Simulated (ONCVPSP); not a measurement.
**Cutoff test, Np (Z = 93), ONCV**

```json
{
 "Element": "Np",
 "Generator": "ONCVPSP 4.0.1",
 "Type": "optimised norm-conserving Vanderbilt (ONCV)",
 "Functional": "BLYP",
 "Relativity": "scalar-relativistic",
 "Frozen core": "[Xe] 4f14 5d10",
 "Valence charge": "15",
 "Reference configuration": "5f4 6s2 6p6 6d1 7s2",
 "Partial waves": "6s+7s: rc 2.75 bohr, ncon 4, nbas 7, qcut 3.3 1/bohr, 2 projectors; 6p: rc 2.60 bohr, ncon 4, nbas 8, qcut 6.3 1/bohr, 2 projectors, debl 3.1 Ha; 6d: rc 3.50 bohr, ncon 4, nbas 8, qcut 5.3 1/bohr, 1 projector; 5f: rc 1.40 bohr, ncon 4, nbas 9, qcut 12.4 1/bohr, 1 projector",
 "Local potential": "polynomial inside 1.15 bohr (lpopt 2, dvloc0 6 Ha)",
 "Core correction": "Teter function, fcfact 1.5, rcfact 1.15"
}
```

**Question.** For each optimised wave give the share of its norm inside rc, the residual kinetic energy above qcut (Ha) and the cutoffs (Ha) for errors of 10, 1, 0.1 and 0.01 mHa per electron.

**Answer.**

```csv
wave,norm inside rc,residual KE,10 mHa,1 mHa,0.1 mHa,0.01 mHa
6s,0.990,4.1e-05,2.5,3.4,4.2,15.2
7s,0.166,4.6e-04,2.1,3.2,15.2,22.3
6p,0.908,1.5e-08,4.2,10.3,13.0,15.2
p projector 2,0.160,3.3e-07,8.4,12.8,15.5,17.3
6d,0.647,1.3e-09,3.7,5.4,7.0,8.4
5f,0.591,4.1e-07,45.1,55.1,62.8,69.1
```

The occupied waves need 55 Ha and 63 Ha for 1 and 0.1 mHa. Note: no bound ghost flagged; GHOST(+) flagged for s at 50.4 eV. 1 of 4 tests not solved or not reliable.

Cost: the ONCVPSP run behind this needed 4.4 s of wall time on one thread (processor not recorded).
